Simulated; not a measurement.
The bohrium ion Bh2+, 105 electrons, occupied as [Hg] 5f14 6p5 6d4 7s1 6f1 (not the ground configuration). Calculated with a radial shooting solver on a logarithmic mesh with Libxc functionals: scalar-relativistic Kohn-Sham, SOGGA, spin-polarised, spherical densities, point nucleus; open shells are filled with parallel spins first (spin-orbit coupling, left out, can overturn this in heavy ions).

X-ray form factor f0, the Fourier transform of the density (f0(0) = 105):

| sin(theta)/lambda (1/angstrom) | f0 (electrons) |
|---|---|
| 0.05 | 103.624 |
| 0.1 | 100.342 |
| 0.15 | 96.147 |
| 0.2 | 91.471 |
| 0.25 | 86.645 |
| 0.3 | 81.916 |
| 0.4 | 73.191 |
| 0.5 | 65.633 |
| 0.6 | 59.221 |
| 0.8 | 49.295 |
| 1 | 42.195 |
| 1.25 | 35.757 |
| 1.5 | 30.785 |
| 2 | 22.930 |

Run time: the calculation behind this took 0.45 s of wall time on one thread (processor not recorded).
